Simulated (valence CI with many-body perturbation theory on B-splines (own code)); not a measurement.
# Forbidden lines of Db C

Method: valence CI with perturbative core correlation (CI+MBPT): four valence electrons over a frozen Dirac-Fock core [He], a basis of 11 s, 11 p, 10 d, 8 f, 5 g, 2 h functions for each j, with the one-electron correlation potential Σ1, the two-electron term Σ2, the three-electron term Σ3, Breit, model QED; selected CI, second order for the rest (own B-spline code, finite nucleus).

No measured spectrum was set against this ion. As an estimate, large intervals hold to a few tenths of a per cent, small ones and those within an open d or f shell to about a per cent. Among the levels kept, up to 1400 cm⁻¹ of a level comes from second order outside the variational space, and about a tenth of that is noise between levels of different J, which matters for small intervals.

Lines 51 to 100 of 114 in falling wavelength, among levels below 37037 eV, chosen from the decays that carry over 1 % of a level's rate. Wavelengths and rates use the calculated energies. Electric multipoles are in the length gauge, E1 and E2 with the static RPA response of the core. Weak lines are less certain than strong ones. Lines between different terms over intervals too small for the method are left out, as are lines whose strength nearly cancels. The highest levels of a list are the least certain.

Levels are named by their leading jj configuration (3d3/2^4 stands for four electrons in 3d with j = 3/2), which in mixed levels can hold well under half, so a name can repeat and another be missing. Letters in brackets count levels of one name in rising energy.

| λ vac (nm) | Upper | Lower | Type | A (s⁻¹) | Branch % |
| --- | --- | --- | --- | --- | --- |
| 0.06219 | (2s 2p1/2 2p3/2 3p3/2) J=0 [a] | (2s 2p1/2 2p3/2^2) J=2 [a] | E2 | 1.66e+13 | 1.1 |
| 0.06193 | (2s^2 2p3/2 3p3/2) J=0 | (2s^2 2p3/2^2) J=2 | E2 | 2.53e+13 | 18.1 |
| 0.06053 | (2s 2p1/2 2p3/2 3d5/2) J=5 | (2s 2p1/2 2p3/2^2) J=3 | M2 | 1.43e+12 | 48.1 |
| 0.06053 | (2s 2p1/2 2p3/2 3d5/2) J=5 | (2s 2p1/2 2p3/2^2) J=3 | E3 | 8.58e+10 | 2.9 |
| 0.06033 | (2s^2 2p3/2 3d5/2) J=4 | (2s^2 2p3/2^2) J=2 | M2 | 1.43e+12 | 12.8 |
| 0.04604 | (2s 2p1/2^2 4p3/2) J=2 | (2s 2p1/2^2 2p3/2) J=2 | E2 | 3.55e+12 | 1.7 |
| 0.04601 | (2s^2 2p1/2 4p3/2) J=1 | (2s^2 2p1/2 2p3/2) J=2 | E2 | 2.58e+12 | 1.3 |
| 0.04600 | (2s^2 2p1/2 4p3/2) J=2 | (2s^2 2p1/2 2p3/2) J=2 | E2 | 3.52e+12 | 1.7 |
| 0.04598 | (2s^2 2p1/2 4p3/2) J=1 | (2s^2 2p1/2 2p3/2) J=1 | E2 | 2.51e+12 | 1.3 |
| 0.04566 | (2s 2p1/2^2 4f7/2) J=3 | (2s 2p1/2^2 2p3/2) J=1 | E2 | 4.59e+13 | 3.2 |
| 0.04541 | (2s 2p1/2^2 4f7/2) J=4 | (2s 2p1/2^2 2p3/2) J=2 | E2 | 5.73e+13 | 4.0 |
| 0.04537 | (2s^2 2p1/2 4f7/2) J=4 | (2s^2 2p1/2 2p3/2) J=2 | E2 | 5.59e+13 | 3.9 |
| 0.04535 | (2s^2 2p1/2 4f7/2) J=3 | (2s^2 2p1/2 2p3/2) J=1 | E2 | 4.87e+13 | 3.4 |
| 0.04476 | (2s 2p1/2 2p3/2 3p3/2) J=3 [a] | (2s 2p1/2^2 2p3/2) J=2 | E2 | 3.34e+12 | 2.2 |
| 0.04470 | (2s 2p1/2 2p3/2 3p3/2) J=4 | (2s 2p1/2^2 2p3/2) J=2 | E2 | 1.17e+13 | 13.2 |
| 0.04469 | (2s 2p1/2 2p3/2 3p3/2) J=2 [a] | (2s 2p1/2^2 2p3/2) J=2 | E2 | 1.10e+13 | 1.2 |
| 0.04466 | (2s^2 2p1/2 3p3/2) J=2 | (2s^2 2p1/2^2) J=0 | E2 | 1.27e+13 | 13.5 |
| 0.04465 | (2s^2 2p1/2 3p3/2) J=1 | (2s^2 2p1/2^2) J=0 | M1 | 2.08e+12 | 2.5 |
| 0.04448 | (2s^2 2p3/2 3p3/2) J=3 | (2s^2 2p1/2 2p3/2) J=2 | E2 | 6.29e+12 | 5.5 |
| 0.04448 | (2s^2 2p3/2 3p3/2) J=3 | (2s^2 2p1/2 2p3/2) J=2 | M1 | 1.60e+12 | 1.4 |
| 0.04448 | (2s^2 2p3/2 3p3/2) J=1 | (2s^2 2p1/2 2p3/2) J=2 | E2 | 1.41e+13 | 12.1 |
| 0.04446 | (2s^2 2p3/2 3p3/2) J=3 | (2s^2 2p1/2 2p3/2) J=1 | E2 | 9.22e+12 | 8.0 |
| 0.04446 | (2s^2 2p3/2 3p3/2) J=1 | (2s^2 2p1/2 2p3/2) J=1 | E2 | 1.60e+12 | 1.4 |
| 0.04446 | (2s^2 2p3/2 3p3/2) J=1 | (2s^2 2p1/2 2p3/2) J=1 | M1 | 1.34e+12 | 1.2 |
| 0.04440 | (2s^2 2p3/2 3p3/2) J=2 | (2s^2 2p1/2 2p3/2) J=2 | E2 | 1.13e+13 | 9.7 |
| 0.04438 | (2s^2 2p3/2 3p3/2) J=2 | (2s^2 2p1/2 2p3/2) J=1 | E2 | 4.87e+12 | 4.2 |
| 0.04433 | (2s^2 2p3/2 3p3/2) J=0 | (2s^2 2p1/2 2p3/2) J=2 | E2 | 1.60e+13 | 11.4 |
| 0.04432 | (2s^2 2p3/2 3d5/2) J=4 | (2s 2p1/2^2 2p3/2) J=2 | E2 | 1.56e+12 | 14.0 |
| 0.04431 | (2s^2 2p3/2 3p3/2) J=0 | (2s^2 2p1/2 2p3/2) J=1 | M1 | 1.58e+12 | 1.1 |
| 0.04372 | (2s 2p1/2 2p3/2 3d5/2) J=5 | (2s 2p1/2^2 2p3/2) J=2 | E3 | 3.82e+11 | 12.8 |
| 0.04370 | (2p1/2^2 2p3/2 3d3/2) J=2 | (2s 2p1/2^2 2p3/2) J=1 | E2 | 3.96e+13 | 2.8 |
| 0.04370 | (2s 2p1/2 2p3/2 3d3/2) J=2 [a] | (2s^2 2p1/2 2p3/2) J=1 | E2 | 3.86e+13 | 1.5 |
| 0.04369 | (2s 2p1/2 2p3/2 3d3/2) J=0 [a] | (2s^2 2p1/2 2p3/2) J=2 | E2 | 7.51e+12 | 1.2 |
| 0.04369 | (2p1/2^2 2p3/2 3d3/2) J=3 | (2s 2p1/2^2 2p3/2) J=1 | E2 | 7.03e+13 | 7.2 |
| 0.04368 | (2s 2p1/2 2p3/2 3d3/2) J=3 [a] | (2s^2 2p1/2 2p3/2) J=1 | E2 | 6.49e+13 | 2.9 |
| 0.04368 | (2s 2p1/2^2 3d3/2) J=2 | (2s^2 2p1/2^2) J=0 | E2 | 9.38e+13 | 7.4 |
| 0.04366 | (2s 2p1/2 2p3/2 3d3/2) J=4 | (2s^2 2p1/2 2p3/2) J=2 | E2 | 9.18e+13 | 21.1 |
| 0.04350 | (2s^2 2p3/2 3d5/2) J=4 | (2s^2 2p1/2 2p3/2) J=2 | M2 | 9.35e+11 | 8.4 |
| 0.04350 | (2s^2 2p3/2 3d5/2) J=4 | (2s^2 2p1/2 2p3/2) J=2 | E3 | 1.59e+11 | 1.4 |
| 0.04348 | (2s^2 2p3/2 3d5/2) J=4 | (2s^2 2p1/2 2p3/2) J=1 | E3 | 2.84e+11 | 2.5 |
| 0.04347 | (2p1/2^2 2p3/2 3d3/2) J=2 | (2s 2p1/2^2 2p3/2) J=2 | E2 | 8.55e+13 | 6.0 |
| 0.04346 | (2p1/2^2 2p3/2 3d3/2) J=3 | (2s 2p1/2^2 2p3/2) J=2 | E2 | 5.42e+13 | 5.6 |
| 0.04346 | (2s 2p1/2 2p3/2 3d3/2) J=2 [c] | (2s^2 2p1/2 2p3/2) J=2 | E2 | 3.37e+13 | 1.9 |
| 0.04345 | (2s 2p1/2 2p3/2 3d3/2) J=3 [c] | (2s^2 2p1/2 2p3/2) J=2 | E2 | 3.54e+13 | 3.0 |
| 0.04345 | (2p1/2^2 2p3/2 3d3/2) J=1 | (2s 2p1/2^2 2p3/2) J=2 | E2 | 1.14e+14 | 4.6 |
| 0.04344 | (2s 2p1/2 2p3/2 3d3/2) J=2 [c] | (2s^2 2p1/2 2p3/2) J=1 | E2 | 3.84e+13 | 2.1 |
| 0.04343 | (2s 2p1/2 2p3/2 3d3/2) J=3 [c] | (2s^2 2p1/2 2p3/2) J=1 | E2 | 1.28e+13 | 1.1 |
| 0.04342 | (2p1/2^2 2p3/2 3d3/2) J=0 | (2s 2p1/2^2 2p3/2) J=2 | E2 | 1.25e+14 | 19.2 |
| 0.04341 | (2s 2p1/2 2p3/2 3d3/2) J=1 [c] | (2s^2 2p1/2 2p3/2) J=1 | E2 | 7.67e+13 | 2.1 |
| 0.04298 | (2s 2p1/2 2p3/2 3d5/2) J=4 [a] | (2s^2 2p1/2 2p3/2) J=2 | E2 | 4.62e+12 | 3.3 |

Run time: the calculation behind this needed 2.8 min of wall time on one thread of Arm Neoverse N1. The host was shared with other jobs, which can slow a run.
